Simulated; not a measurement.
Results of a calculation; reference values are marked as such.
H I, configuration 1s0.5 2s0.5 (fractional occupations, a model configuration).

Level of theory: scalar-relativistic Kohn-Sham, PBE, spin-polarised, spherical densities, point nucleus; open shells are filled with parallel spins first (a radial shooting solver on a logarithmic mesh with Libxc functionals).

Energy parts (eV):
| part | energy |
|---|---|
| total | -9.213 |
| kinetic | 9.133 |
| electron-nucleus | -17.542 |
| Hartree | 3.972 |
| exchange-correlation | -4.776 |

Orbitals (lengths in bohr, moments of r in powers of bohr; r(max) is where P^2 peaks; r(90%) holds 90 % of the orbital's charge):
orbital  occ.  eigenvalue (eV)   <1/r>  <r^2>  r(90%)  r(max)
1s up     0.5         -11.6344   1.091  2.545    2.45  0.9097
2s up     0.5          -1.4320  0.1978  55.57    10.5   6.009
2p up       0          -1.0538  0.1829  55.95    10.8   5.875

The highest occupied level is 2s up at -1.432 eV. Summed over all electrons, <r^2> = 29.06 bohr^2, which gives a Langevin (diamagnetic) susceptibility term of -23 x 10^-6 cm^3/mol. Spin moment in Bohr magnetons: 1. The density falls to 0.001 e/bohr^3 at r = 2.47 bohr.

Cost: the calculation behind this took 0.06 s on one thread (processor not recorded).
